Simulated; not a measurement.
A set of 12 reactions (isomerisation), with CCSD(T)/CBS values in kJ/mol:

```csv
reaction,ΔE
`CN1BC1F` → `BC(=N)CF`,71.8
`[CH3][AlH][CH2]CCl` → `[CH3][Al]([CH3])[CH2]Cl`,-53.8
`O[SiH2]OC[SiH3]` → `C[SiH2][SiH](O)O`,-106.4
`BN1C[SiH2]1` → `C=NB[SiH3]`,12.7
`BN1C[SiH2]1` → `B1CN[SiH2]1`,80.9
`[SiH3]C1=COBN1` → `O[SiH2]NC1=CB1`,93.4
`C[CH2][Al]([OH])[OH]` → `CC(O)[O][AlH2]`,257.1
`F[C]1(S)[NH][AlH]1` → `N[C]1(F)[AlH][S]1`,-66.7
`CC(=O)C(F)F` → `FC[C@@H]1O[C@H]1F`,116.7
`NC[SiH2][SiH2]Cl` → `C[SiH2]N[SiH2]Cl`,-222.2
`C=NC(C)(N)F` → `CC(=N)C(N)F`,-21.2
`BOC(O)O` → `OCB(O)O`,-226.3
```

Program: an electronic-structure code. Geometries: PBE0-D4/def2-TZVP. ΔE: electronic, gas phase. CBS: MP2 limit from def2 TZ/QZ plus the TZ coupled-cluster correction, frozen cores. Functionals use def2-TZVPP. B3LYP here is the variant with VWN-RPA as its local correlation; programs differ in this. One conformer a species, not always the lowest. Close contacts that the SMILES don't draw, and that count in the energies: Cl···Al 2.50 Å in `[CH3][Al]([CH3])[CH2]Cl`.

(1) Give the mean, mean absolute and largest difference (level minus CCSD(T)/CBS, kJ/mol) for: PBE-D4, r2SCAN-D4, ωB97X-V, PBE0, B3LYP, HF/def2-TZVPP, MP2/def2-TZVPP, CCSD/def2-TZVPP, HF/def2-QZVPP, MP2/def2-QZVPP, SCS-MP2/def2-QZVPP, HF/CBS(def2), MP2/CBS(def2), CCSD/CBS(def2). (An estimate is asked.)

The largest T1 diagnostic in the set is 0.017, for `C=NB[SiH3]` (customary mark 0.02).

CCSD(T)/CBS is a level of theory with its own doubt, and the functionals carry their triple-zeta basis error, so these figures describe this set and don't rank the functionals.

Answers

(1) Computed: 
| level | mean | mean absolute | largest |
| --- | --- | --- | --- |
| PBE-D4 | 1.0 | 11.2 | 29.4 |
| r2SCAN-D4 | -0.2 | 5.2 | 13.8 |
| ωB97X-V | 1.2 | 6.5 | -20.2 |
| PBE0 | 0.2 | 8.5 | 21.3 |
| B3LYP | 0.8 | 6.2 | -18.9 |
| HF/def2-TZVPP | -2.8 | 13.8 | -32.0 |
| MP2/def2-TZVPP | 1.9 | 5.5 | 14.3 |
| CCSD/def2-TZVPP | 0.0 | 2.8 | -7.2 |
| HF/def2-QZVPP | -2.5 | 14.0 | -31.4 |
| MP2/def2-QZVPP | 1.7 | 7.0 | 17.4 |
| SCS-MP2/def2-QZVPP | 1.5 | 4.5 | -10.8 |
| HF/CBS(def2) | -2.5 | 14.0 | -31.3 |
| MP2/CBS(def2) | 1.4 | 7.9 | 18.7 |
| CCSD/CBS(def2) | -0.6 | 2.0 | -6.3 |

Wall-clock times of runs on species here (8 to 13 atoms): PBE-D4/def2-TZVPP single point (23 runs), 1.2 to 9 s each on 2 to 4 threads, plus one NVIDIA H100 GPU for one of the runs; r2SCAN-D4/def2-TZVPP single point (23 runs), 1.7 to 16 s each on 2 to 4 threads, plus one NVIDIA H100 GPU for one of the runs; PBE0-D4/def2-TZVP relaxation (23 runs), 12 to 82 s each on 2 to 4 threads, plus one NVIDIA H100 GPU for one of the runs; PBE0-D4/def2-TZVP vibrational analysis (12 runs), 1.9 to 9.2 min each on 2 to 4 threads. They ran on various AMD EPYC, Arm Neoverse and Intel Xeon processors (where recorded). Some hosts and some GPUs were shared, and the program was a development build.
